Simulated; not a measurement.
All-electron atom: the cadmium ion Cd4+ in [Ar] 3d10 4s2 4p4 4d8 5s2 (not the ground configuration). All-electron calculation, scalar-relativistic Kohn-Sham, PBE, spin-unpolarised, spherical densities, point nucleus. Program: a radial shooting solver on a logarithmic mesh with Libxc functionals.

Unscreened Slater integrals over Kohn-Sham orbitals (cm^-1).

F0(5s,5s): 97433
F0(5s,4d): 117050
G2(5s,4d): 16849
F0(5s,4p): 120090
G1(5s,4p): 9602.8
F0(5s,4s): 121240
G0(5s,4s): 6588.0
F0(4d,4d): 181790
F2(4d,4d): 92596
F4(4d,4d): 61503
F0(4d,4p): 195810
F2(4d,4p): 99586
G1(4d,4p): 126400
G3(4d,4p): 78287
F0(4d,4s): 201400
G2(4d,4s): 95580
F0(4p,4p): 213830
F2(4p,4p): 112670
F0(4p,4s): 221230
G1(4p,4s): 150780
F0(4s,4s): 229600

Derived for the open shells (J is the average intra-shell exchange parameter used in DFT+U). 4p: J = F2/5 = 22530 cm^-1. 4d: Racah B = F2/49 - 5 F4/441 = 1192 cm^-1, C = 35 F4/441 = 4881 cm^-1, C/B = 4.09, F4/F2 = 0.664, J = (F2 + F4)/14 = 11010 cm^-1.

Timing: the run behind this took 0.1 s on one thread (processor not recorded).
